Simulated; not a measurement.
The numbers below are computed, except where a source is named.
Task: Ac, 89 electrons, occupied as [Rn] 6d1 7s1 7p1 (not the ground configuration). Code: a radial shooting solver on a logarithmic mesh with Libxc functionals. Model: scalar-relativistic Kohn-Sham, PBEsol, spin-polarised, spherical densities, finite nucleus; open shells are filled with parallel spins first (spin-orbit coupling, left out, can overturn this in heavy ions); Fermi nuclear charge, rms radius 5.6697 fm. Some entries of the table are withheld. Estimate them.

orbital  occ.  eigenvalue (eV)  <r^2> (bohr^2)  <r> (bohr)
1s up       1        -106955.8       0.0002874     0.01434
1s down     1        -106955.7       0.0002874     0.01434
2s up       1        -19748.73        0.004313     0.06023
2s down     1        -19748.72        0.004313     0.06023
2p up       3        -16597.26        0.003792     0.05563
2p down     3        -16597.24        0.003792     0.05563
3s up       1        -4925.698         0.02763      0.1553
3s down     1        -4925.688         0.02763      0.1553
3p up       3        -4042.621         0.02927      0.1588
3p down     3        -4042.611         0.02927      0.1588
3d up       5        -3234.126         0.02432      0.1442
3d down     5        -3234.113         0.02432      0.1442
4s up       1        -1224.270          0.1288      0.3379
4s down     1        -1224.253          0.1288      0.3379
4p up       3        -935.2507          0.1493      0.3626
4p down     3        -935.2327          0.1493      0.3626
4d up       5        -630.2177          0.1640      0.3774
4d down     5        -630.1971          0.1640      0.3774
4f up       7        -301.9635          0.1688      0.3788
4f down     7        -301.9415          0.1688      0.3787
5s up       1        -263.5715          0.5701      0.7142
5s down     1        -263.5188          0.5701      0.7142
5p up       3        -176.2281          0.7267      0.8047
5p down     3        -176.1738          0.7266      0.8046
5d up       5         -81.2617           1.050      0.9610
5d down     5         -81.1955           1.050      0.9607
6s up       1         -41.8091           2.865       1.601
6s down     1         -41.5712           2.842       1.596
6p up       3         -21.4352           4.409         (1)
6p down     3         -20.9783           4.312         (2)
7s up       1          -5.1277           19.74       4.196
6d up       1          -3.5309           13.68       3.413
6d down     0          -2.3872           12.16       3.231
7p up       1          -2.0303           37.25       5.740

Result: 
(1) 6p up <r> (bohr): 1.979
(2) 6p down <r> (bohr): 1.958

Cost: the run behind this took 0.26 s on one thread (processor not recorded).
